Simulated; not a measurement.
Results of a calculation; reference values are marked as such.
Species: the curium ion Cm17+. Configuration: [Xe] 4f14 5d10 6s1 (the NIST ground configuration). Level of theory: Dirac Kohn-Sham, PBE, spin-unpolarised, spherical densities, point nucleus (a radial shooting solver on a logarithmic mesh with Libxc functionals).

Unscreened Slater integrals over Kohn-Sham orbitals (cm^-1). Large and small components are both included.

integral          value
F0(6s1/2,6s1/2)  173680
F0(6s1/2,5d5/2)  198830
G2(6s1/2,5d5/2)   36312
F0(6s1/2,5d3/2)  200140
G2(6s1/2,5d3/2)   33124
F0(6s1/2,5p3/2)  203380
G1(6s1/2,5p3/2)   23400
F0(5d5/2,5d5/2)  256840
F2(5d5/2,5d5/2)  136930
F4(5d5/2,5d5/2)   94235
F0(5d5/2,5d3/2)  260290
F2(5d5/2,5d3/2)  138520
G2(5d5/2,5d3/2)  138010
G4(5d5/2,5d3/2)   94995
F0(5d5/2,5p3/2)  268900
F2(5d5/2,5p3/2)  142670
G1(5d5/2,5p3/2)  180040
G3(5d5/2,5p3/2)  114490
F0(5d3/2,5d3/2)  263950
F2(5d3/2,5d3/2)  140510
F0(5d3/2,5p3/2)  273050
F2(5d3/2,5p3/2)  145540
G1(5d3/2,5p3/2)  184750
G3(5d3/2,5p3/2)  117640
F0(5p3/2,5p3/2)  283460
F2(5p3/2,5p3/2)  153040

The calculation behind this took 0.15 s (wall time) on one thread (processor not recorded).
